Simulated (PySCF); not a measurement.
Two species compared at the same levels of theory.

First species: C₃H₅Cl₃OSi.
InChI=1S/C3H5Cl3OSi/c4-3(5,6)1-8-2-7/h2H,1,8H2

Second species: C₃H₅Cl₃OSi.
InChI=1S/C3H5Cl3OSi/c4-3(5,6)2(8)1-7/h1-2H,8H3/t2-/m0/s1

Levels: B3LYP/def2-SVPD for dipole moment, HOMO energy, LUMO energy, HOMO–LUMO gap, static isotropic polarisability and electronic spatial extent ⟨r²⟩ about the centre of nuclear charge; TDDFT B3LYP/def2-SVPD for lowest singlet excitation; TDA B3LYP/def2-SVPD for lowest triplet excitation (Tamm–Dancoff); GFN2-xTB for rotational constant A and rotational constant C. Geometries: GFN2-xTB. Each species is one conformer at its optimised geometry, gas phase, non-relativistic unless stated; the electronic structure was computed with PySCF and density fitting.

The conformers computed, where there is a choice (atom-mapped SMILES and torsion angles):
- `[O:1]=[CH:2][SiH2:3][CH2:4][C:5]([Cl:6])([Cl:7])[Cl:8]`: O1–C2–Si3–C4 2°, C2–Si3–C4–C5 -172°, Si3–C4–C5–Cl6 -57°
- `[O:1]=[CH:2][C@H:3]([SiH3:4])[C:5]([Cl:6])([Cl:7])[Cl:8]`: O1–C2–C3–Si4 -81°, C2–C3–C5–Cl6 -51°

Values for the first species:

| Item | Value |
| --- | --- |
| Dipole moment | 1.98 D |
| HOMO energy | -7.10 eV |
| LUMO energy | -2.09 eV |
| HOMO–LUMO gap | 5.01 eV |
| Lowest singlet excitation | 3.26 eV |
| Lowest triplet excitation (Tamm–Dancoff) | 2.58 eV |
| Static isotropic polarisability | 108.0 au |
| Electronic spatial extent ⟨r²⟩ about the centre of nuclear charge | 2137 bohr² |
| Rotational constant A | 1.494 GHz |
| Rotational constant C | 0.545 GHz |

**Question.** Estimate the same properties for the second species, and the change in each.

**Answer.** 
```csv
property,first,second,second less first
dipole moment,1.98 D,2.04 D,+0.06 D
HOMO energy,-7.10 eV,-7.67 eV,-0.57 eV
LUMO energy,-2.09 eV,-1.74 eV,+0.35 eV
HOMO–LUMO gap,5.01 eV,5.93 eV,+0.92 eV
lowest singlet excitation,3.26 eV,4.24 eV,+0.98 eV
lowest triplet excitation (Tamm–Dancoff),2.58 eV,3.67 eV,+1.09 eV
static isotropic polarisability,108.0 au,106.6 au,-1.4 au
electronic spatial extent ⟨r²⟩ about the centre of nuclear charge,2137 bohr²,1751 bohr²,-386 bohr²
rotational constant A,1.494 GHz,1.174 GHz,-0.320 GHz
rotational constant C,0.545 GHz,0.709 GHz,+0.164 GHz
```

On the first: The polarisability is 16.01 Å³ as a volume (1 au = 0.148185 Å³), or 1.13 au for each of the 96 electrons. The vertical singlet–triplet gap S1 − T1 is 0.68 eV (TDDFT singlet less Tamm–Dancoff triplet; S1: HOMO→LUMO, weight 0.99; T1: HOMO→LUMO, weight 0.98).

On the second: No computed singlet falls in the visible range (750 to 380 nm, 1.65 to 3.26 eV); S1 lies 0.98 eV above its blue end. A dipole of 2.04 D is allowed in C1, and pure rotational transitions are dipole-allowed.

Cost: of two timed runs behind this (TDDFT B3LYP/def2-SVPD; inputs of 13 atoms), the shorter needed 90 s of wall time and the longer 92 s, on one thread of Arm Neoverse N1. The hosts were shared with other jobs, which can slow a run.
